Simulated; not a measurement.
Computed with an electronic-structure code on PBE0-D4/def2-TZVP structures; ΔE is electronic, products minus reactants. CCSD(T)/CBS is the MP2 limit (def2-TZVPP, def2-QZVPP) plus CCSD(T) − MP2 in def2-TZVPP, frozen cores. Functionals use def2-TZVPP. For Ge outer-core shells are correlated without core-valence functions, which leaves a few kJ/mol of doubt a bond. Scalar relativity is left out up to krypton. One conformer a species, not always the lowest.

Reaction (ligand exchange at the Si–N bond): `[SiH3]N[CH2][GeH3]` + `CSS` → `CSS[SiH3]` + `N[CH2][GeH3]`

```tsv
species	B97M-V energy (Eh)
`[SiH3]N[CH2][GeH3]`	-2464.34068
`CSS`	-836.73751
`CSS[SiH3]`	-1127.38892
`N[CH2][GeH3]`	-2173.69455
```

(1) Work out ΔE.

Largest T1 diagnostic among the species: 0.012.

Results:

(1) ΔE = (-1127.38892) + (-2173.69455) − (-2464.34068) − (-836.73751) = -0.00528 Eh = -13.9 kJ/mol. CCSD(T)/CBS gives -14.1 kJ/mol.

At CCSD(T), def2-SVP lies +3.1 kJ/mol from the extrapolated value and def2-TZVPP +2.7 kJ/mol. Leaving LDA and LC-ωPBE aside and taking each functional with its dispersion term where it has one, the values, not all of them listed here, spread over 14.5 kJ/mol, from PBE-D4 to CAM-B3LYP-D4. LDA lies +4.1 kJ/mol from PBE without D4.

Wall-clock times of runs on species here (7 to 13 atoms): LC-wPBE/def2-TZVPP single point (2 runs), 2.5 to 2.8 s each; PBE0-D4/def2-TZVP vibrational analysis (4 runs), 57 s to 3 min each. They ran on 2 to 4 threads of Intel Xeon Platinum 8488C (where recorded). Some hosts were shared, so the times are rough. The program was a development build.
